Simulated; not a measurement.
The structure below was handed to an optimiser as a first guess. C2H8FSi2 (charge +1), drawn as [CH2+][Si@@](C)(F)[SiH3].

```xyz
13

F     -0.1439     0.5699    -2.1485
C     -0.9134     1.6747     0.4014
C     -1.2106    -1.2817    -0.1824
Si     1.8977    -0.1043     0.2425
Si    -0.1803     0.2428    -0.4948
H     -1.2409     2.5492    -0.1494
H     -1.0160     1.6424     1.4803
H     -0.7663    -2.1442    -0.7203
H     -1.2327    -1.4962     0.9058
H     -2.2441    -1.1106    -0.5471
H      2.7097     1.0966    -0.0027
H      2.4817    -1.2506    -0.4694
H      1.8592    -0.3879     1.6847
```
Charge +1, spin multiplicity 1.

Method: PBE-D3(BJ)/def2-TZVP, restricted as run.

After 21 energy evaluations the energy has fallen by 66.0 kcal/mol and it rearranges. Against the intended bonding: Newly counted as bonds: C2–Si4 (3.33 → 1.89 Å), Si5–H12 (3.05 → 1.78 Å). The end point (C1): minimum.

Final geometry:
```xyz
13

F     -0.1544     0.3262    -2.2131
C     -0.1266     1.4040     0.4554
C     -1.3415    -1.5397    -0.3240
Si     1.6226     0.7232     0.6621
Si    -0.3825    -0.0216    -0.6831
H     -0.1651     2.3907    -0.0236
H     -0.7327     1.3891     1.3697
H     -1.0086    -2.3695    -0.9628
H     -1.2397    -1.8218     0.7339
H     -2.4051    -1.3393    -0.5320
H      2.7045     1.3873    -0.1012
H      1.2791    -0.5521    -0.3084
H      1.9500     0.0237     1.9274
```

Bonds are judged by distance (1.2 times the sum of covalent radii, 1.32 for bridging hydrogen, 1.5 where pieces are held stiffly; atoms across a flat four-ring of two O, N, S or halogen bridges, and doubly bridged s-block atoms, are not joined).
